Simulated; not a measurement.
Species: the einsteinium ion Es+. Configuration: [Rn] 5f(up 6.625, down 4.375) 7s(up 0.5, down 0.5) (fractional occupations, a model configuration). All-electron calculation, scalar-relativistic Kohn-Sham, PBE, spin-polarised, spherical densities, point nucleus. Program: a radial shooting solver on a logarithmic mesh with Libxc functionals.

Normalised radial functions P(r) = r R(r), r in bohr:

```
   r/bohr * 6s down, o 6p down, + 5f down (the largest magnitude, 1.04, reaches the edge; | marks zero, & curves that meet)
0.0007001                             & *
0.0009641                             & *
 0.001317                             &  *
 0.001814                             &  *
 0.002498                             &  *
  0.00344                             +o  *
   0.0047                             +o  *
 0.006472                             +o *
 0.008913                             + &
  0.01227                             +* o
   0.0169                           * +   o
  0.02309                         *   +   o
   0.0318                       *     +   o
  0.04379                         *   |+o
  0.06031                            o|*+
  0.08239                        o    |   +  *
   0.1135                        o    |     * +
   0.1563                          *  |o          +
   0.2152                  *          |       o     +
   0.2963                          *  |     o  +
   0.4048                       o  +  |           *
   0.5575           +     o           |           *
   0.7678   +               *         o
    1.057  *  +                       |                o
    1.444     *     +                 |                       o
    1.989                 * +         |                 o
    2.739                        + *  |       o
    3.772                           + * o
    5.195                            +&
    7.097                             &
    9.774                             &
```

6s down: eigenvalue -64.308 eV, 5 radial nodes at r = 0.0133, 0.0560, 0.144, 0.316, 0.674 bohr, <r> = 1.28 bohr, 90 % of the charge inside 1.82 bohr. 6p down: eigenvalue -30.852 eV, 4 radial nodes at r = 0.0539, 0.153, 0.348, 0.774 bohr, <r> = 1.64 bohr, 90 % of the charge inside 2.38 bohr. 5f down: eigenvalue -10.577 eV, 1 radial node at r = 0.377 bohr, <r> = 1.16 bohr, 90 % of the charge inside 1.90 bohr.

Time and hardware: the calculation behind this took 0.38 s of wall time on one thread (processor not recorded).
